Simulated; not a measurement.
Starting geometry of a relaxation: Cl2H6Si3 (intended: SMILES [SiH3][Si@H](Cl)[SiH2]Cl), torsions set: Cl3-Si2-Si4-Cl5 = 60 deg, H6-Si1-Si2-Cl3 = -120 deg.

```xyz
11

Si     1.7062    -0.8469    -0.1552
Si    -0.1760     0.1290    -0.8520
Cl     0.2868     1.9282    -1.8165
Si    -1.4770     0.5464     0.9124
Cl    -3.2415     1.4711     0.2696
H      1.8319    -2.1680    -0.7882
H      1.6578    -1.0043     1.3058
H      2.8567    -0.0090    -0.5241
H     -0.8808    -0.7644    -1.7830
H     -1.7998    -0.7180     1.5899
H     -0.7643     1.4358     1.8413
```
Charge 0, spin multiplicity 1.

**Question.** What does the optimisation end at, by PBE/def2-TZVP, restricted?

**Answer.** After 31 energy evaluations the energy has fallen by 27.14 kJ/mol and the intended bonds are there. The end point (C1): minimum. The set torsions now read 62, -178°.

Final geometry:
```xyz
11

Si     1.8491    -0.8643    -0.1775
Si    -0.0930     0.2906    -0.8385
Cl     0.4360     2.2237    -1.4160
Si    -1.6762     0.4309     0.8996
Cl    -3.3962     1.3840     0.2389
H      1.4845    -2.2689     0.1916
H      2.4596    -0.1899     1.0090
H      2.8369    -0.8878    -1.2996
H     -0.7197    -0.3802    -2.0224
H     -2.0522    -0.9423     1.3600
H     -1.1289     1.2041     2.0549
```

Another start of this set ends 2.27 kJ/mol lower at this level (same bonds; that end against this one: another conformation, Cl–Si–Si–Si torsions 60° against 178°; C1). Bonds are judged by distance (1.2 times the sum of covalent radii, 1.32 for bridging hydrogen, 1.5 where pieces are held stiffly; atoms across a flat four-ring of two O, N, S or halogen bridges, and doubly bridged s-block atoms, are not joined).
